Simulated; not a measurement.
# Relative stability

The two ends of one reaction step of C$_{2}$H$_{7}$BO, singlet (PBE0-D4/def2-TZVP).

A:

B1  (-1.102, 1.884, 1.451)
C2  (0.922, -0.142, -0.551)
C3  (-0.092, -1.272, -0.534)
O4  (-2.096, 1.515, 0.893)
H5  (0.512, 0.752, -1.028)
H6  (-0.135, 2.249, 2.005)
H7  (1.826, -0.419, -1.099)
H8  (1.234, 0.133, 0.461)
H9  (-1.003, -0.978, -0.009)
H10  (0.311, -2.160, -0.041)
H11  (-0.378, -1.560, -1.548)
(Å)

B:

```
11
angstrom
B -0.4819 1.0458 0.4798
C 0.5151 0.0032 -0.1383
C 0.0360 -1.4454 -0.0620
O -0.7148 2.2674 -0.0570
H -0.2272 2.4197 -0.8721
H -1.0801 0.8134 1.4963
H 0.7877 0.2627 -1.1697
H 1.4459 0.0990 0.4418
H -0.2093 -1.7224 0.9661
H 0.7934 -2.1446 -0.4237
H -0.8650 -1.5989 -0.6615
```

Basis: def2-TZVPP; cores frozen in the correlated methods. B3LYP uses VWN-RPA correlation.

Task: Which structure is lower at CCSD(T), and by how much? (Judge from chemistry; the value comes from the calculation.)

Result: By the calculation: B, by 0.379 eV (electronic energy, against the other). By their contacts, A is a complex of BHO ([BH][O]) + C₂H₆ (CC) and B is C₂H₇BO ([CH3][CH2][BH][OH]).

All methods give the same order:

```csv
method,E(B) − E(A) (eV)
SPW92,-0.810
PBE-D4,-0.442
BLYP-D4,-0.204
r2SCAN-D4,-0.485
B97M-V,-0.445
PBE0-D4,-0.586
B3LYP-D4,-0.351
r2SCAN0-D4,-0.599
BHLYP-D4,-0.500
CAM-B3LYP-D4,-0.436
wB97X-V,-0.495
wB97M-V,-0.448
B2PLYP,-0.304
PBE-QIDH,-0.568
RPA on PBE,-0.294
HF,-0.413
MP2,-0.330
CCSD,-0.415
CCSD(T),-0.379
```

T1 diagnostic: at most 0.015.

Labels in which every atom is bracketed show which atoms are joined, not bond orders.

For scale, one of the runs: CCSD(T)/def2-TZVPP, 222 basis functions, launched by `dft run in.yaml --threads 4 --pin off --events-out ev --progress --plain --max-ram 9574MiB`. The run took 42 s on 4 CPU threads of an Arm Neoverse V2 (shared host), with 3.7 GiB of host memory at its peak.
